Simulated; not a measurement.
```yaml
crystal:
  periodic: [false, false, false]
  atoms:
    - {symbol: W, position_ang: [0.975792, 1.385813, 1.869103]}
    - {symbol: W, position_ang: [-0.505470, -0.510700, 1.936045]}
    - {symbol: W, position_ang: [-1.142672, 1.512563, 0.660665]}
    - {symbol: W, position_ang: [1.146580, 1.220897, -0.609707]}
    - {symbol: Si, position_ang: [-2.169897, -0.877121, 0.045821]}
    - {symbol: Si, position_ang: [1.775720, -0.808607, 0.832384]}
    - {symbol: Si, position_ang: [-1.037069, 0.386402, -1.695326]}
    - {symbol: Si, position_ang: [0.959493, -0.547274, -2.446011]}
    - {symbol: Si, position_ang: [-0.002467, -1.761973, -0.592974]}
basis:
  gaussian: {orbitals: def2-TZVP, initial_orbitals: start.molden}
magnetization: {spin_polarized: true, initial_magnetization: 4}
hamiltonian: {xc: {name: CAM-B3LYP}, dispersion: d4}
scf: {omitted_lower_state_checks: [starts]}
output: {orbitals: {seedname: orbitals}}
```

The file start.molden holds the orbitals of an earlier run on this structure, at another level or in another basis.

```sh
$ dft run in.yaml --threads 4 --pin off --events-out ev --progress --plain --max-ram 6963MiB
```

Does this run fit into the memory that it is given?

No. It has 345 basis functions, and the program plans for 8 GiB where 7 GiB are given.

The CAM-B3LYP-D4/def2-TZVP single point behind this (9 atoms in its input) lasted 17 s of wall time on 4 threads of Intel Xeon at 2.5 GHz. The host was shared with other jobs. The program was a development build.
